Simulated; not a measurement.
Reaction (formal exchange of groups at a C–N bond): `C[N]([AlH2])[AlH2]` + `BC(C)F` → `CBC(C)F` + `[AlH2][NH][AlH2]`

Program: an electronic-structure code. Geometries: PBE0-D4/def2-TZVP. ΔE: electronic, gas phase. CBS: MP2 limit from def2 TZ/QZ plus the TZ coupled-cluster correction, frozen cores. Functionals use def2-TZVPP. Each species was taken in one conformer, which may not be the lowest.

| level | ΔE (kcal/mol) |
| --- | --- |
| ωB97X-V | -26.8 |
| ωB97M-V | -27.7 |

What does CCSD(T)/CBS give? (An estimate is asked.)

The calculation gave: -27.3 kcal/mol. The listed levels differ from it by 0.5, -0.4 kcal/mol.

Largest T1 diagnostic among the species: 0.012.

The D4 term adds +0.8 kcal/mol with B3LYP and +0.4 kcal/mol with PBE0; it sums over pairs of atoms, weighted by their polarisabilities, and B3LYP, whose exchange is more repulsive, gets the larger term.

B3LYP here is the variant with VWN-RPA as its local correlation; programs differ in this.

CCSD(T)/CBS has its own doubt, a few kJ/mol and more with outer-core shells, so smaller differences from it don't rank the levels.

Wall times of runs on species here (8 to 13 atoms): PBE0-D4/def2-TZVPP single point (4 runs), 2.1 to 4.8 s each; CCSD(T)/def2-TZVPP single point (4 runs), 14 s to 8.2 min each. They ran on 2 to 4 threads of various Arm Neoverse and Intel Xeon processors. The hosts were shared, and the program was a development build.
